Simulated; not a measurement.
Reactions of CH₈GeSSi (`C[SiH2][GeH2][SH]`).

Computed with an electronic-structure code on PBE0-D4/def2-TZVP structures; ΔE is electronic, products minus reactants. CCSD(T)/CBS is the MP2 limit (def2-TZVPP, def2-QZVPP) plus CCSD(T) − MP2 in def2-TZVPP, frozen cores. This one scheme is used for every species. DFT in def2-TZVPP. Elements past krypton have def2 core potentials. For Br, Ge, Te outer-core shells are correlated without core-valence functions, which leaves a few kJ/mol of doubt a bond. Scalar relativity is left out up to krypton. One conformer a species, not always the lowest.

```json
{"reaction": "`C[SiH2][GeH2][SH]` + `BNC` → `BN(C)[SiH2]C` + `[SH][GeH3]`", "CCSD(T)/CBS(def2) (kJ/mol)": "-19"}
{"reaction": "`C[SiH2][GeH2][SH]` + `N[SiH3]` → `N[SiH2][GeH2][SH]` + `C[SiH3]`", "CCSD(T)/CBS(def2) (kJ/mol)": "?"}
{"reaction": "`C[SiH2][GeH2][SH]` + `N=C(N)S` → `CSC(=N)N` + `[SiH3][GeH2][SH]`", "CCSD(T)/CBS(def2) (kJ/mol)": "49"}
{"reaction": "`C[SiH2][GeH2][SH]` + `CCS` → `CCS[SiH2]C` + `[SH][GeH3]`", "CCSD(T)/CBS(def2) (kJ/mol)": "-38"}
{"reaction": "`C[SiH2][GeH2][SH]` + H₂S → `[SH][GeH2][SH]` + `C[SiH3]`", "CCSD(T)/CBS(def2) (kJ/mol)": "-26"}
{"reaction": "`C[SiH2][GeH2][SH]` + `[OH][Al]([Cl])[Cl]` → `C[O][Al]([Cl])[Cl]` + `[SiH3][GeH2][SH]`", "CCSD(T)/CBS(def2) (kJ/mol)": "?"}
{"reaction": "`C[SiH2][GeH2][SH]` + `[SiH3]Br` → `C[SiH2][SiH2]Br` + `[SH][GeH3]`", "CCSD(T)/CBS(def2) (kJ/mol)": "19"}
{"reaction": "`C[SiH2][GeH2][SH]` + `[OH][GeH3]` → `C[SiH2][O][GeH3]` + `[SH][GeH3]`", "CCSD(T)/CBS(def2) (kJ/mol)": "-88"}
{"reaction": "`C[SiH2][GeH2][SH]` + H₂Te → `C[SiH2][TeH]` + `[SH][GeH3]`", "CCSD(T)/CBS(def2) (kJ/mol)": "-44"}
{"reaction": "`C[SiH2][GeH2][SH]` + CH₃OH → `C[O][GeH2][SH]` + `C[SiH3]`", "CCSD(T)/CBS(def2) (kJ/mol)": "?"}
```

(1) Fill in the missing values. (An estimate is asked.)

Largest T1 diagnostic: 0.014, for `N=C(N)S`.

Answers

(1) The program gave: `C[SiH2][GeH2][SH]` + `N[SiH3]` → `N[SiH2][GeH2][SH]` + `C[SiH3]`: +5.2 kJ/mol; `C[SiH2][GeH2][SH]` + `[OH][Al]([Cl])[Cl]` → `C[O][Al]([Cl])[Cl]` + `[SiH3][GeH2][SH]`: +104.5 kJ/mol; `C[SiH2][GeH2][SH]` + CH₃OH → `C[O][GeH2][SH]` + `C[SiH3]`: -15.8 kJ/mol.

Wall-clock times of runs on species here (3 to 15 atoms): PBE0-D4/def2-TZVPP single point (24 runs), 0.25 to 5.5 s each on 2 to 4 threads, plus one NVIDIA H100 GPU for one of the runs; PBE0-D4/def2-TZVP relaxation (24 runs), 0.6 to 46 s each on 2 to 4 threads, plus one NVIDIA H100 GPU for 2 of the runs; MP2/def2-QZVPP single point (17 runs), 3.1 to 37 s each on 2 to 4 threads, plus one NVIDIA H100 GPU for 2 of the runs; CCSD(T)/def2-QZVPP single point (6 runs), 3 to 89 s each on 2 to 4 threads. They ran on various AMD EPYC, Arm Neoverse and Intel Xeon processors (where recorded). Some hosts and some GPUs were shared with other jobs. The program was a development build.
